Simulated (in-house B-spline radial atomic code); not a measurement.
Inner levels of copernicium as electrons are removed. A shift is the extra binding of the orbital against the neutral atom ([Rn] 5f14 6d10 7s2). The density at the nucleus is averaged over the nuclear charge. Computed with a B-spline radial code for spherical atoms: Dirac-Hartree-Fock, jj configuration that fills j = l - 1/2 first, finite nuclei.

For ions that NIST doesn't list, the configuration is carried over from the isoelectronic series.

A number in brackets counts the electrons of a j subshell.

```
   ion               configuration  shift of 2p1/2 (eV)  shift of 1s1/2 (eV)  shift of 2s1/2 (eV)  radius of 2p1/2 (bohr)  radius of 1s1/2 (bohr)  radius of 2s1/2 (bohr)  Σ<r²> (bohr²)  change of density at nucleus (bohr⁻³)
 Cn95+  [Ne] 3s2 3p1/2(2) 3p3/2(3)              9712.45              9945.17              9613.18                0.031016               0.0098196                 0.03997        0.10619                                -323857
 Cn96+  [Ne] 3s2 3p1/2(2) 3p3/2(2)              10008.2              10268.7              9893.43                0.030992               0.0098188                0.039948       0.090685                                -306967
 Cn97+  [Ne] 3s2 3p1/2(2) 3p3/2(1)              10305.8              10594.4              10175.3                0.030969                0.009818                0.039926       0.075374                                -289916
 Cn98+           [Ne] 3s2 3p1/2(2)                    ?                    ?                    ?                       ?                       ?                       ?              ?                                      ?
 Cn99+           [Ne] 3s2 3p1/2(1)                    ?                    ?                    ?                       ?                       ?                       ?              ?                                      ?
Cn100+                    [Ne] 3s2                    ?                    ?                    ?                       ?                       ?                       ?              ?                                      ?
Cn101+                    [Ne] 3s1              11612.5              12179.4              11438.7                0.030885               0.0098115                0.039819       0.027679                           -1.16041e+06
Cn102+                [He] 2s2 2p6              11943.3              12560.5              11741.8                0.030856               0.0098105                0.039797       0.016001                           -1.80122e+06
Cn103+  [He] 2s2 2p1/2(2) 2p3/2(3)              12565.2              13303.6              12268.6                0.030749               0.0098073                0.039692       0.013572                           -1.76355e+06
Cn104+  [He] 2s2 2p1/2(2) 2p3/2(2)              13191.2                14052              12798.4                0.030642               0.0098041                0.039586       0.011184                           -1.72552e+06
```

Question: Fill in the row of Cn98+.

Answer: shift of 2p1/2 (eV): 10605.2; shift of 1s1/2 (eV): 10922.2; shift of 2s1/2 (eV): 10458.8; radius of 2p1/2 (bohr): 0.030945; radius of 1s1/2 (bohr): 0.0098172; radius of 2s1/2 (bohr): 0.039904; Σ<r²> (bohr²): 0.060257; change of density at nucleus (bohr⁻³): -272708.

Question: Fill in the row of Cn99+.

Answer: shift of 2p1/2 (eV): 10943.2; shift of 1s1/2 (eV): 11359.6; shift of 2s1/2 (eV): 10796.9; radius of 2p1/2 (bohr): 0.030943; radius of 1s1/2 (bohr): 0.0098148; radius of 2s1/2 (bohr): 0.039862; Σ<r²> (bohr²): 0.049796; change of density at nucleus (bohr⁻³): -399074.

Question: Fill in the row of Cn100+.

Answer: shift of 2p1/2 (eV): 11283.5; shift of 1s1/2 (eV): 11800.5; shift of 2s1/2 (eV): 11137.1; radius of 2p1/2 (bohr): 0.030914; radius of 1s1/2 (bohr): 0.0098123; radius of 2s1/2 (bohr): 0.03982; Σ<r²> (bohr²): 0.039488; change of density at nucleus (bohr⁻³): -527926.

Cost: 11 timed runs behind this took 0.14 to 2.6 s of wall time each (median 0.21 s), on one thread (processor not recorded).
